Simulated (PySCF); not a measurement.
1-methyl-1,4-cyclohexadiene, C7H10.
SMILES: `CC1=CCC=CC1`

The closed-shell ground state was solved at several levels (PySCF, density fitting, gas phase, non-relativistic). Geometry: GFN2-xTB; no solvent, vibrations or thermal averaging.

| level | basis functions | total energy (Eh) | HOMO (eV) | LUMO (eV) | gap (eV) | dipole (D) |
| --- | --- | --- | --- | --- | --- | --- |
| wB97X-D/def2-SVPD | 220 | -272.4598 | -8.37 | 2.33 | 10.70 | 0.22 |
| B3LYP/pcJ-1 | 289 | -272.7564 | -6.35 | 0.41 | 6.76 | 0.19 |

Problem. What might PBE0/pcSseg-1 (169 basis functions) give for the same quantities?

Solution. Total energy -272.3674 Eh, HOMO -6.56 eV, LUMO 0.60 eV, gap 7.16 eV, dipole 0.23 D.

Problem. Over all these levels, which gives the widest orbital gap and which the narrowest?

Solution. wB97X-D/def2-SVPD (range-separated hybrid) has the widest, 10.70 eV, and B3LYP/pcJ-1 (global hybrid, 20 % exact exchange) the narrowest, 6.76 eV. Functional and basis both differ between the two, so the spread mixes both effects.

Problem. How far do the dipole and the HOMO energy spread over the levels?

Solution. The dipole runs from 0.19 to 0.23 D (mean 0.21 D) and the HOMO from -8.37 to -6.35 eV.

The pairwise dispersion term of wB97X-D wasn't added to the energies; at a given geometry it leaves orbitals and properties as they are.

Wall time of the runs with 17 atoms in the input: PBE0/pcSseg-1 NMR shielding, 16 s; TDDFT wB97X-D/def2-SVPD, 37 s; B3LYP/pcJ-1 indirect spin-spin coupling, 94 s. They ran on one thread (processor not recorded). The times give a sense of scale, and aren't a controlled comparison.
